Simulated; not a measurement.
Results of a calculation; reference values are marked as such.
The caesium ion Cs36+, configuration [Ar] 3d1 (the NIST ground configuration). Code: a radial shooting solver on a logarithmic mesh with Libxc functionals. Model: scalar-relativistic Kohn-Sham, PBE, spin-unpolarised, spherical densities, finite nucleus; Fermi nuclear charge, rms radius 4.8041 fm.

Normalised radial functions P(r) = r R(r), r in bohr:

```
   r/bohr * 2p, o 3p (the largest magnitude, 3.06, reaches the edge; | marks zero, & curves that meet)
 0.002442                             &
 0.003389                             o*
 0.004705                             o*
 0.006531                             |o*
 0.009067                             |o *
  0.01259                             | o  *
  0.01747                             |   o   *
  0.02426                             |     o     *
   0.0334                             |        o       *
  0.04637                             |          o           *
  0.06437                             |          o               *
  0.08936                             |      o                   *
    0.124                           o |                    *
   0.1722                o            |           *
    0.239          o                  |    *
   0.3318              o              |*
   0.4606                      o      *
   0.6395                           o *
   0.8877                             &
```

2p: eigenvalue -6935.4 eV, 0 radial nodes, <r> = 0.0972 bohr, 90 % of the charge inside 0.158 bohr. 3p: eigenvalue -2583.3 eV, 1 radial node at r = 0.118 bohr, <r> = 0.269 bohr, 90 % of the charge inside 0.399 bohr.

The calculation behind this took 0.07 s on one thread (processor not recorded).
